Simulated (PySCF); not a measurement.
CH6Cl2Si2, SMILES Cl[SiH2]C[SiH2]Cl. Atoms are numbered in the order given.

```xyz
11

Si     1.0609     0.4802     0.2271
Cl     3.0708     0.2490    -0.2410
C      0.0738    -0.8147    -0.7029
Si    -1.6497    -1.0900    -0.0361
Cl    -2.4998     0.7638     0.3706
H      0.6595     1.8543    -0.1707
H      0.9171     0.2942     1.6979
H      0.6176    -1.7744    -0.6483
H      0.0251    -0.5254    -1.7659
H     -1.6005    -1.8506     1.2433
H     -2.5268    -1.7903    -1.0147
```

The structure is a stationary point at PBE0-D3(BJ)/def2-SVP. Other conformers were not sampled.

Two levels are set side by side: PBE/pcSseg-1 (PySCF) and B3LYP/pcSseg-1 (PySCF). GIAO shifts against HCl (³⁵Cl), TMS (²⁹Si), TMS (¹H), TMS (¹³C) at the same level; non-relativistic, no solvent, atoms listed together averaged. Without spin–orbit terms, shifts of atoms bonded to Cl or Br come out too high at both levels. Differences are taken from unrounded values.

| quantity | B3LYP | PBE | PBE minus B3LYP |
|---|---|---|---|
| δ(²⁹Si) of Si1, Si4 (ppm) | -6.1 | -4.7 | 1.5 |
| δ(¹³C) of C3 (ppm) | 6.3 | 7.0 | 0.6 |

Rough cost on one machine, each run with all the roots and properties that it gave: B3LYP against PBE within a factor of 2.
